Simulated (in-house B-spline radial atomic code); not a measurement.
Ionisation energies along the 67-electron series, configuration [Kr] 4d10 4f14 5s2 5p5, as differences of self-consistent energies. Dirac energy differences include first-order Breit, QED and recoil terms. NIST's values go from ground level to ground level; the uncertainty of those that are theory runs from under 0.1 % in few-electron ions to several per cent in heavy many-electron ones. Computed with a B-spline radial code for spherical atoms: Dirac-Hartree-Fock, average of the configuration, finite nuclei.

```json
{"ion": "Ra21+", "configuration after": "[Kr] 4d10 4f14 5s2 5p4", "ionisation energy (eV)": "596.0", "IE/(q+1)² (eV)": "1.2314", "Breit and QED recoil part (eV)": "-0.70815", "tabulated value (eV)": "600", "computed minus tabulated (eV)": "-4.0"}
{"ion": "Ac22+", "configuration after": "[Kr] 4d10 4f14 5s2 5p4", "ionisation energy (eV)": "638.1", "IE/(q+1)² (eV)": "1.2061", "Breit and QED recoil part (eV)": "-0.76764", "tabulated value (eV)": "640", "computed minus tabulated (eV)": "-1.9"}
{"ion": "Th23+", "configuration after": "[Kr] 4d10 4f14 5s2 5p4", "ionisation energy (eV)": "681.4", "IE/(q+1)² (eV)": "1.183", "Breit and QED recoil part (eV)": "-0.83034", "tabulated value (eV)": "680", "computed minus tabulated (eV)": "1.4"}
{"ion": "Pa24+", "configuration after": "[Kr] 4d10 4f14 5s2 5p4", "ionisation energy (eV)": "726.1", "IE/(q+1)² (eV)": "1.1617", "Breit and QED recoil part (eV)": "-0.89633", "tabulated value (eV)": "720", "computed minus tabulated (eV)": "6.1"}
{"ion": "U25+", "configuration after": "[Kr] 4d10 4f14 5s2 5p4", "ionisation energy (eV)": "772.0", "IE/(q+1)² (eV)": "1.142", "Breit and QED recoil part (eV)": "-0.96574", "tabulated value (eV)": "770", "computed minus tabulated (eV)": "2.0"}
{"ion": "Np26+", "configuration after": "[Kr] 4d10 4f14 5s2 5p4", "ionisation energy (eV)": "819.2", "IE/(q+1)² (eV)": "1.1238", "Breit and QED recoil part (eV)": "-1.0387", "tabulated value (eV)": "810", "computed minus tabulated (eV)": "9.2"}
{"ion": "Pu27+", "configuration after": "[Kr] 4d10 4f14 5s2 5p4", "ionisation energy (eV)": "867.8", "IE/(q+1)² (eV)": "1.1069", "Breit and QED recoil part (eV)": "-1.1152", "tabulated value (eV)": "850", "computed minus tabulated (eV)": "17.8"}
{"ion": "Am28+", "configuration after": "[Kr] 4d10 4f14 5s2 5p4", "ionisation energy (eV)": "917.7", "IE/(q+1)² (eV)": "1.0912", "Breit and QED recoil part (eV)": "-1.1956", "tabulated value (eV)": "900", "computed minus tabulated (eV)": "17.7"}
{"ion": "Cm29+", "configuration after": "[Kr] 4d10 4f14 5s2 5p4", "ionisation energy (eV)": "968.9", "IE/(q+1)² (eV)": "1.0765", "Breit and QED recoil part (eV)": "-1.2798", "tabulated value (eV)": "950", "computed minus tabulated (eV)": "18.9"}
```

Where a p, d or f electron is removed, the computed value is a mean over both j, so part of the spin-orbit splitting enters the gap to the tabulated one, beside averaging over terms, missing correlation and the tabulated value's own uncertainty.

Cost: 18 timed runs behind this took 0.52 to 1.8 s of wall time each (median 1.1 s), on one thread (processor not recorded).
